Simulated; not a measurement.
Am III, 93 electrons, occupied as [Rn] 5f7.

Calculated with a radial shooting solver on a logarithmic mesh with Libxc functionals: non-relativistic Kohn-Sham, LDA (Slater exchange, Perdew-Wang correlation), spin-unpolarised, spherical densities, point nucleus; relativity is left out, which matters for an element this heavy.

Energy parts (Ry):
total: -55378.1328
kinetic: 55363.2854
electron-nucleus: -131333.3356
Hartree: 21488.2614
exchange-correlation: -896.3441

Orbitals (lengths in bohr, moments of r in powers of bohr; <r^-3> diverges for s and p1/2):
| orbital | occ. | eigenvalue (Ry) | <r^-3> | <1/r> | <r^2> | <r> |
|---|---|---|---|---|---|---|
| 1s | 2 | -7888.672 | - | 94.40 | 0.0003385 | 0.01592 |
| 2s | 2 | -1377.815 | - | 22.42 | 0.005185 | 0.06655 |
| 2p | 6 | -1334.859 | 31090 | 22.47 | 0.003802 | 0.05608 |
| 3s | 2 | -351.2825 | - | 8.850 | 0.03110 | 0.1653 |
| 3p | 6 | -330.0516 | 7087 | 8.820 | 0.02831 | 0.1566 |
| 3d | 10 | -290.2578 | 1295 | 8.776 | 0.02135 | 0.1355 |
| 4s | 2 | -90.44285 | - | 4.031 | 0.1384 | 0.3509 |
| 4p | 6 | -80.52965 | 1857 | 3.958 | 0.1384 | 0.3497 |
| 4d | 10 | -61.97951 | 312.9 | 3.814 | 0.1362 | 0.3445 |
| 4f | 14 | -36.16653 | 82.00 | 3.590 | 0.1257 | 0.3287 |
| 5s | 2 | -20.24028 | - | 1.894 | 0.5750 | 0.7177 |
| 5p | 6 | -16.32140 | 457.6 | 1.805 | 0.6246 | 0.7463 |
| 5d | 10 | -9.42906 | 64.49 | 1.603 | 0.7720 | 0.8248 |
| 6s | 2 | -3.55310 | - | 0.7927 | 2.951 | 1.625 |
| 6p | 6 | -2.48618 | 68.16 | 0.6974 | 3.775 | 1.833 |
| 5f | 7 | -1.60187 | 8.596 | 1.110 | 1.741 | 1.196 |

The highest occupied level is 5f at -21.795 eV. Summed over all electrons, <r^2> = 58.07 bohr^2, which gives a Langevin (diamagnetic) susceptibility term of -46 x 10^-6 cm^3/mol. The density falls to 0.001 e/bohr^3 at r = 3.70 bohr. For comparison, the ionisation energy in NIST's Atomic Spectra Database is 21.7 eV (semi-empirical). In exact Kohn-Sham theory the highest level is minus the ionisation energy, but local and semilocal functionals leave it too shallow, through self-interaction and a potential that decays too fast; potentials with the right tail come closer.

Beside tabulated values, note that spin-unpolarised runs miss the spin-polarisation part of the exchange energy of open shells.

The calculation behind this needed 0.12 s of wall time on one thread (processor not recorded).
